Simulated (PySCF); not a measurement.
# C₃H₃Br: full NMR table

- Formula: C3H3Br
- SMILES: C=C=CBr
- Point group of the computed structure: Cs
- Degrees of unsaturation: 2
- Carbon signals: 3
- Proton signals: 2

Atom-mapped SMILES (the numbers label the heavy atoms): `[CH2:1]=[C:2]=[CH:3][Br:4]`. Hydrogens are named by the atom that carries them.

[PySCF 2.14.0 with density-fitted response routines: shielding tensors at PBE0/pcSseg-1 (GIAO); geometry: PBE0-D3(BJ)/def2-SVP; J couplings at B3LYP/pcJ-1 (pcSseg-1 on Br); single conformer; non-relativistic Hamiltonian; no solvent model; fast rotation and ring inversion assumed for equivalent nuclei]

References, each an isolated molecule treated in the same way: 1H, 13C against TMS.

| carbon | δC, type | δH (multiplicity, J in Hz) | HMBC from (abs. J ≥ 3 Hz) | span of the C tensor (ppm) |
| --- | --- | --- | --- | --- |
| C1 | 88.1, CH2 | 5.45 (d, 8.1) | H(C3) | 160 |
| C2 | 224.1, C | – | H(C3), H(C1) | 61 |
| C3 | 94.6, CH | 6.02 (t, 8.1) | H(C1) | 126 |

Selected couplings (Hz, signed; the shortest-range and largest first, 30 at most; isotopes 13C, 1H): 1J(C3,H(C3)) 220.1, 1J(C1,H(C1)) 182.3, 1J(C2,C3) 131.5, 1J(C1,C2) 118.9, 2J(C1,C3) 9.5, 4J(H(C1),H(C3)) -8.1.

Carbon types of the structure: 1 × C, 1 × CH, 1 × CH2, which accounts for all hydrogens. δC 224.1: central carbon of an allene; the central sp carbon of an allene is among the most deshielded carbons of hydrocarbons. δC 94.6, 88.1: terminal carbon of a cumulated C=C=C unit. δH 6.02, 5.45: hydrogen on a terminal carbon of a cumulated C=C=C unit; a vinylic proton, deshielded by the sp2 carbon and the C=C anisotropy.

The calculation has no spin–orbit term, so carbons bonded to Br come out too deshielded (the heavy-atom effect is absent). Multiplet labels drop couplings under 1 Hz and merge nearly equal ones. Shifts are as computed. Against solution values, carbons near 30 ppm lie about +2 ppm off and those near 130 ppm about +4 ppm; carbons on Br a further +13 ppm. Of 246 compounds with measured shifts, 49 miss one by over three times the rms of a fit or turn the order of signals round; such compounds aren't used in these exercises.

Of two timed runs behind this (inputs of 7 atoms), the shorter needed 8 s of wall time and the longer 15 s, on one thread of Intel Xeon at 2.3 GHz. Of these: PBE0/pcSseg-1 NMR shielding, 8 s. The hosts were shared, so the times are rough.
